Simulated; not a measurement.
Reaction (ligand exchange at a Ga–C bond): `C[CH2][GaH][CH3]` + H₂Se → `C[CH2][GaH][SeH]` + CH₄

Computed with an electronic-structure code on PBE0-D4/def2-TZVP structures; ΔE is electronic, products minus reactants. CBS: MP2 limit from def2 TZ/QZ plus the TZ coupled-cluster correction, frozen cores. This one scheme is used for every species. Functionals use def2-TZVPP. B3LYP here is the variant with VWN-RPA as its local correlation; programs differ in this. For Ga, Se outer-core shells are correlated without core-valence functions, which leaves a few kJ/mol of doubt a bond. Scalar relativity is left out up to krypton. Each species was taken in one conformer, which may not be the lowest.

```csv
level,ΔE (kJ/mol),difference from CCSD(T)/CBS
PBE-D4,-142.2,-1.8
r2SCAN-D4,-145.4,-5.0
ωB97X-V,-137.2,3.2
ωB97M-V,-137.7,2.7
B2PLYP,-141.8,-1.4
PBE,-140.3,0.1
r2SCAN,-145.1,-4.7
B3LYP,-140.2,0.2
HF/def2-TZVPP,-145.2,-4.8
MP2/def2-TZVPP,-143.0,-2.6
CCSD/def2-TZVPP,-137.5,2.9
HF/def2-QZVPP,-144.0,-3.6
MP2/def2-QZVPP,-143.6,-3.2
SCS-MP2/def2-QZVPP,-140.6,-0.2
MP2/CBS(def2),-144.7,-4.3
CCSD/CBS(def2),-139.3,1.1
CCSD(T)/CBS,-140.4,0
```

Largest T1 diagnostic among the species: 0.011.

The D4 term adds −3.3 kJ/mol with B3LYP and −1.8 kJ/mol with PBE0; it sums over pairs of atoms, weighted by their polarisabilities, and B3LYP, whose exchange is more repulsive, gets the larger term.

CCSD(T)/CBS has its own doubt, a few kJ/mol and more with outer-core shells, so smaller differences from it don't rank the levels.

Wall times of runs on species here (3 to 13 atoms): PBE0-D4/def2-TZVPP single point (4 runs), 0.25 to 4.1 s each; r2SCAN-D4/def2-TZVPP single point (4 runs), 0.6 to 6 s each; wB97M-V/def2-TZVPP single point (4 runs), 0.9 to 15 s each; CCSD(T)/def2-TZVPP single point (4 runs), 0.55 s to 4.4 min each. They ran on 2 to 4 threads of AMD EPYC 7R13 or Arm Neoverse V2 (where recorded). Some hosts were shared, and the program was a development build.
